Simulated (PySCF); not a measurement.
## Inner-shell spinors of the heavy atoms in Ta(NH)F3 ([NH]=[Ta]([F])([F])[F], F$_{3}$HNTa)

Geometry:
```json
{"atom": "Ta1", "x (Å)": "0.085", "y (Å)": "-0.045", "z (Å)": "-0.475"}
{"atom": "N2", "x (Å)": "-0.192", "y (Å)": "0.069", "z (Å)": "1.251"}
{"atom": "H3", "x (Å)": "-0.353", "y (Å)": "0.130", "z (Å)": "2.249"}
{"atom": "F4", "x (Å)": "1.947", "y (Å)": "-0.063", "z (Å)": "-0.748"}
{"atom": "F5", "x (Å)": "-0.719", "y (Å)": "1.458", "z (Å)": "-1.273"}
{"atom": "F6", "x (Å)": "-0.705", "y (Å)": "-1.644", "z (Å)": "-1.073"}
```

Method: core levels at PBE0/pcJ-1 (dyall-v2z on Ta), isolated molecule, finite nuclei, PBE0-D3(BJ)/def2-SVP geometry; PySCF 2.14 with density-fitted X2C routines.

Spinor energies are not binding energies: they lack relaxation and carry the functional's self-interaction error, while the splittings of deep shells compare well with spectra.

Problem. List the spinor energies −ε of Ta1 between 25 eV and 9 keV with their spin–orbit splittings (spin–orbit X2C-1e with SNSO screening).

Solution. 
```json
{"shell": "3s", "−ε (eV)": "2673.9", "splitting (eV)": ""}
{"shell": "3p1/2", "−ε (eV)": "2443.5", "splitting (eV)": "274.44"}
{"shell": "3p3/2", "−ε (eV)": "2169.1", "splitting (eV)": ""}
{"shell": "3d3/2", "−ε (eV)": "1781.5", "splitting (eV)": "59.50"}
{"shell": "3d5/2", "−ε (eV)": "1722.0", "splitting (eV)": ""}
{"shell": "4s", "−ε (eV)": "555.0", "splitting (eV)": ""}
{"shell": "4p1/2", "−ε (eV)": "459.7", "splitting (eV)": "63.45"}
{"shell": "4p3/2", "−ε (eV)": "396.2", "splitting (eV)": ""}
{"shell": "4d3/2", "−ε (eV)": "239.51", "splitting (eV)": "11.80"}
{"shell": "4d5/2", "−ε (eV)": "227.72", "splitting (eV)": ""}
{"shell": "4f5/2", "−ε (eV)": "31.65", "splitting (eV)": "2.02"}
{"shell": "4f7/2", "−ε (eV)": "29.63", "splitting (eV)": ""}
{"shell": "5s", "−ε (eV)": "78.86", "splitting (eV)": ""}
{"shell": "5p1/2", "−ε (eV)": "50.57", "splitting (eV)": "8.81"}
{"shell": "5p3/2", "−ε (eV)": "41.76", "splitting (eV)": ""}
```

Timing: the PBE0/pcJ-1 Ta:dyall-v2z NMR shielding run behind this (6 atoms in its input) took 5.2 min (wall time) on one thread of Intel Xeon Platinum 8488C, with a peak memory of 1.8 GiB. The host was shared with other jobs, which can slow a run.
